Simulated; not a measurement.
**Molecular dynamics of C₂H₉NOSi**

Input file:

```yaml
crystal:
  periodic: [false, false, false]
  atoms:
    - { symbol: Si, position_ang: [-0.015857, -0.024547, -0.048315] }
    - { symbol: O, position_ang: [0.071306, -0.131698, 1.710389] }
    - { symbol: H, position_ang: [-0.744949, -0.313523, 2.227728] }
    - { symbol: "N", position_ang: [1.629451, 0.070719, -0.661603] }
    - { symbol: H, position_ang: [2.231061, -0.747012, -0.70905] }
    - { symbol: H, position_ang: [2.132672, 0.953005, -0.698805] }
    - { symbol: C, position_ang: [-0.929368, 1.567227, -0.566229] }
    - { symbol: H, position_ang: [-1.954837, 1.592, -0.159798] }
    - { symbol: H, position_ang: [-0.395957, 2.458163, -0.194151] }
    - { symbol: H, position_ang: [-0.989528, 1.625482, -1.666121] }
    - { symbol: C, position_ang: [-0.847448, -1.593413, -0.747296] }
    - { symbol: H, position_ang: [-1.862297, -1.73281, -0.336589] }
    - { symbol: H, position_ang: [-0.925262, -1.514547, -1.844732] }
    - { symbol: H, position_ang: [-0.254188, -2.490544, -0.50203] }
basis:
  gaussian: { orbitals: "6-31G" }
hamiltonian:
  xc: pbe
  dispersion: d4
md:
  timestep: 2.0
  n_steps: 40
  ensemble: nvt_langevin
  temperature: 200.0
  initial_velocities: maxwell_boltzmann
  seed: 575555
  friction: 0.01
```

Command:

```bash
$ dft run input.yaml --threads 1 --pin off --max-ram 2048MiB --backend cpu --events-out ev --progress --plain --runs-dir out
```

It starts from a relaxed structure.

Output, in part (step lines, the closing report, with atoms numbered from 0):

```
md step     0: t =     0.00 fs  T =   185.7 K  F+E_penalty+E_count = -13623.90938574 eV  E_kin = 0.336076 eV  (26 SCF iters)
[... lines left out ...]
Total energy: -13623.69956985 eV, -500.6617247167 hartree
Atom 0 at     0.158893    -0.073693    -0.067748 Å, force    -1.162220    -0.266256    -0.355188 eV/Å
Atom 1 at     0.266696    -0.250324     1.642009 Å, force     0.459398     0.316181     0.369936 eV/Å
Atom 2 at    -0.280911    -0.862957     2.135356 Å, force    -0.563927    -0.659494     0.603960 eV/Å
Atom 3 at     1.763118    -0.002663    -0.686954 Å, force     0.270615     1.878447    -0.593768 eV/Å
Atom 4 at     2.339335    -0.799167    -0.792533 Å, force     0.816602    -0.955043    -0.152271 eV/Å
Atom 5 at     2.225505     0.906699    -0.838746 Å, force    -0.141933    -0.690094     0.114793 eV/Å
Atom 6 at    -0.711068     1.616223    -0.283576 Å, force     0.799645    -0.099861    -0.176416 eV/Å
Atom 7 at    -1.687842     1.610151     0.202862 Å, force    -0.419348    -0.101140    -0.095652 eV/Å
Atom 8 at    -0.095375     2.322210     0.311305 Å, force    -0.062150     0.124053    -0.344224 eV/Å
Atom 9 at    -0.774653     1.922143    -1.349515 Å, force    -0.082413     0.074990     0.405557 eV/Å
Atom 10 at    -0.804907    -1.553550    -0.881496 Å, force     0.293644    -0.314257     1.185180 eV/Å
Atom 11 at    -1.817217    -1.587090    -0.428966 Å, force    -0.080332     0.186518    -0.444874 eV/Å
Atom 12 at    -0.827762    -1.374474    -1.967006 Å, force    -0.161495    -0.288088     0.024474 eV/Å
Atom 13 at    -0.374565    -2.563565    -0.608307 Å, force     0.033914     0.794043    -0.541508 eV/Å
Dipole moment:    -0.112922    -0.179003    -0.199230 e Å
```

The steps, from the saved trajectory:

```tsv
time (fs)	T (K)	potential energy less start (eV)
0	186	0.000
2	134	0.168
4	168	0.097
6	112	0.203
8	118	0.201
10	127	0.237
12	116	0.201
14	117	0.247
16	144	0.185
18	121	0.230
20	139	0.161
22	114	0.182
24	127	0.171
26	118	0.211
28	114	0.199
30	124	0.224
32	124	0.176
34	106	0.211
36	109	0.223
38	120	0.233
40	122	0.240
42	126	0.218
44	115	0.230
46	122	0.204
48	105	0.287
50	122	0.236
52	115	0.267
54	159	0.129
56	139	0.197
58	174	0.126
60	151	0.187
62	152	0.167
64	120	0.252
66	152	0.179
68	106	0.285
70	133	0.208
72	138	0.258
74	166	0.174
76	184	0.164
78	185	0.188
80	182	0.210
```

The run went to its last step. The mean temperature of the second half is 29 % below the set value. A step of 2 fs is long for free X–H stretches (periods near 10 fs) and can bias their spread and the temperature. A run of 0.08 ps of so small a system gives no equilibrium averages. Limits of this set-up: no polarisation functions.

The same pairs are bonded in the first frame and the last. Pairs count as bonded within 1.25 times the sum of covalent radii (0.12 Å more for H–H).

Last frame:

```xyz
14
Properties=species:S:1:pos:R:3
Si 0.159 -0.074 -0.068
O 0.267 -0.250 1.642
H -0.281 -0.863 2.135
N 1.763 -0.003 -0.687
H 2.339 -0.799 -0.792
H 2.225 0.907 -0.839
C -0.711 1.616 -0.284
H -1.688 1.610 0.203
H -0.095 2.322 0.311
H -0.775 1.922 -1.349
C -0.805 -1.554 -0.881
H -1.817 -1.587 -0.429
H -0.828 -1.375 -1.967
H -0.375 -2.564 -0.608
```

Run time: 2.9 min on 1 thread of Arm Neoverse V1, on a shared host, peak memory 0.12 GiB.
